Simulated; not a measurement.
Problem. Spin polarisation of the 5f10 shell in the californium ion Cf2+. Start: [Rn] 5f(up 5, down 5); electrons of 5f are moved from spin down to spin up, other shells keep equal spins. Method: scalar-relativistic Kohn-Sham, SCAN, spin-polarised, spherical densities, finite nucleus; meta-GGA in the generalised Kohn-Sham scheme; Fermi nuclear charge, rms radius of each element as measured or else 0.836 A^(1/3) + 0.57 fm; computed with a radial shooting solver on a logarithmic mesh with Libxc functionals. Estimate the energy gained and the exchange splitting at a moment of 4 Bohr magnetons.

Solution. At moment 4 the spin-polarisation energy is -2.263 eV and the 5f exchange splitting 2.322 eV, that is 0.580 eV per Bohr magneton; E = -I m^2/4 would give I = 0.566 eV.

Run times: two timed runs behind this took 0.41 s of wall time each, on one thread (processor not recorded).
